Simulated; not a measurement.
Results of a calculation; reference values are marked as such.
Ac+, 88 electrons, occupied as [Rn] 7s2.

Code: a radial shooting solver on a logarithmic mesh with Libxc functionals. Model: Dirac Kohn-Sham, PBE, spin-unpolarised, spherical densities, finite nucleus; Fermi nuclear charge, rms radius 5.6697 fm.

Energy parts (hartree):
| part | energy |
|---|---|
| total | -25773.2750 |
| kinetic | 31001.8862 |
| electron-nucleus | -65988.7475 |
| Hartree | 9663.7288 |
| exchange-correlation | -450.1425 |

Orbitals (lengths in bohr, moments of r in powers of bohr):
1s1/2: occ. 2; eigenvalue (hartree) -3923.506; <r> 0.01434
2s1/2: occ. 2; eigenvalue (hartree) -723.8188; <r> 0.05946
2p1/2: occ. 2; eigenvalue (hartree) -697.7695; <r> 0.04833
2p3/2: occ. 4; eigenvalue (hartree) -578.3540; <r> 0.05815
3s1/2: occ. 2; eigenvalue (hartree) -180.6588; <r> 0.1547
3p1/2: occ. 2; eigenvalue (hartree) -168.7012; <r> 0.1455
3p3/2: occ. 4; eigenvalue (hartree) -141.4352; <r> 0.1632
3d3/2: occ. 4; eigenvalue (hartree) -122.0557; <r> 0.1410
3d5/2: occ. 6; eigenvalue (hartree) -116.4295; <r> 0.1463
4s1/2: occ. 2; eigenvalue (hartree) -45.07136; <r> 0.3376
4p1/2: occ. 2; eigenvalue (hartree) -39.71619; <r> 0.3365
4p3/2: occ. 4; eigenvalue (hartree) -32.73217; <r> 0.3724
4d3/2: occ. 4; eigenvalue (hartree) -24.07902; <r> 0.3710
4d5/2: occ. 6; eigenvalue (hartree) -22.78397; <r> 0.3819
4f5/2: occ. 6; eigenvalue (hartree) -11.44598; <r> 0.3761
4f7/2: occ. 8; eigenvalue (hartree) -11.11981; <r> 0.3817
5s1/2: occ. 2; eigenvalue (hartree) -9.86194; <r> 0.7152
5p1/2: occ. 2; eigenvalue (hartree) -7.84341; <r> 0.7480
5p3/2: occ. 4; eigenvalue (hartree) -6.27747; <r> 0.8280
5d3/2: occ. 4; eigenvalue (hartree) -3.32576; <r> 0.9449
5d5/2: occ. 6; eigenvalue (hartree) -3.09898; <r> 0.9744
6s1/2: occ. 2; eigenvalue (hartree) -1.73992; <r> 1.600
6p1/2: occ. 2; eigenvalue (hartree) -1.17755; <r> 1.798
6p3/2: occ. 4; eigenvalue (hartree) -0.92680; <r> 2.026
6d3/2: occ. 0; eigenvalue (hartree) -0.31210; <r> 3.047
6d5/2: occ. 0; eigenvalue (hartree) -0.29401; <r> 3.171
7s1/2: occ. 2; eigenvalue (hartree) -0.34003; <r> 3.943
7p1/2: occ. 0; eigenvalue (hartree) -0.22768; <r> 4.746
7p3/2: occ. 0; eigenvalue (hartree) -0.19587; <r> 5.256

The highest occupied level is 7s1/2 at -9.253 eV. For comparison, the ionisation energy in NIST's Atomic Spectra Database is 11.75 eV (semi-empirical). In exact Kohn-Sham theory the highest level is minus the ionisation energy, but local and semilocal functionals leave it too shallow, through self-interaction and a potential that decays too fast; potentials with the right tail come closer. The electron density at the nucleus is 4.846e+06 e/bohr^3. The density falls to 0.001 e/bohr^3 at r = 5.15 bohr.

Cost: the run behind this took 0.21 s of wall time on one thread (processor not recorded).
